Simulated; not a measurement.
## Ligand exchange: C2H9FSi2 + Al(CH3)2(OH) → C2H10OSi2 + Al(CH3)2F

Species: C2H9FSi2 `CC[SiH](F)[SiH3]`, singlet; Al(CH3)2(OH), singlet; C2H10OSi2 `CC[SiH](O)[SiH3]`, singlet; Al(CH3)2F, singlet. The partners trade F for OH: Si–F and Al–OH bonds give way to Si–OH and Al–F.

Shapes, held fixed at every level: PBE0-D4/def2-TZVP. Flexible molecules stand in one conformer, not always the lowest. Programs: an electronic-structure code. Electronic energies: no zero-point or thermal term.

```tsv
level	kind	ΔE (kJ/mol)	less CCSD(T)/CBS estimate
HF/def2-TZVPP	Hartree–Fock	-7.1	+1.5
r2SCAN-D4/def2-TZVPP	meta-GGA	-7.0	+1.6
PBE0-D4/def2-TZVPP	global hybrid	-9.0	-0.4
wB97X-V/def2-TZVPP	range-separated hybrid	-8.0	+0.6
B2PLYP/def2-TZVPP	double hybrid	-7.3	+1.3
MP2/def2-TZVPP	perturbation theory	-9.3	-0.7
CCSD(T)/CBS estimate	coupled cluster or CI	-8.6	0.0
```

The highest level, CCSD(T)/CBS estimate, gives ΔE = -8.6 kJ/mol; the levels span -9.3 to -7.0. The column of differences is taken from that level and isn't an error. No measured value is set beside it here. The CBS estimate extrapolates MP2 from def2-TZVPP and def2-QZVPP and adds CCSD(T) − MP2 in the triple-zeta set, cores frozen.

Run times: 21 of the runs behind this (inputs of 10 to 15 atoms) took 3.5 s to 8 min of wall time each (median 9.5 s), on 2 to 4 threads of AMD EPYC 7R13 or Intel Xeon Platinum 8175M (where recorded), plus one NVIDIA H100 GPU for 5 of the runs. Some hosts and some GPUs were shared with other jobs. The program was a development build.
